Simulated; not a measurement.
Values are calculated unless marked as measured or tabulated.
Question: Coherent X-ray form factor from a spherical all-electron density. Code: a radial shooting solver on a logarithmic mesh with Libxc functionals. Model: Dirac Kohn-Sham, exchange-only LDA, spin-unpolarised, spherical densities, point nucleus.

sin(theta)/lambda (1/angstrom)  f0 (electrons)
0.05                                    97.202
0.1                                     94.918
0.15                                    91.447
0.2                                     87.187
0.25                                    82.543
0.3                                     77.850
0.4                                     69.144
0.5                                     61.845
0.6                                     55.878
0.8                                     46.795
1                                       40.153
1.25                                    33.868
1.5                                     28.846
2                                       21.150

The species is in the configuration that NIST lists as its ground one. Which atom or ion scatters so?

Answer: The nobelium ion No4+, [Rn] 5f12. Extrapolating in s^2 from the first two rows gives f0(0) = 98.0, near the electron count 98; among species with that count, the fall with angle is slower the higher Z, and the table is that of Z = 102; from so few rows the species is fixed only to a neighbour or two.

The run behind this took 0.2 s (wall time) on one thread (processor not recorded).
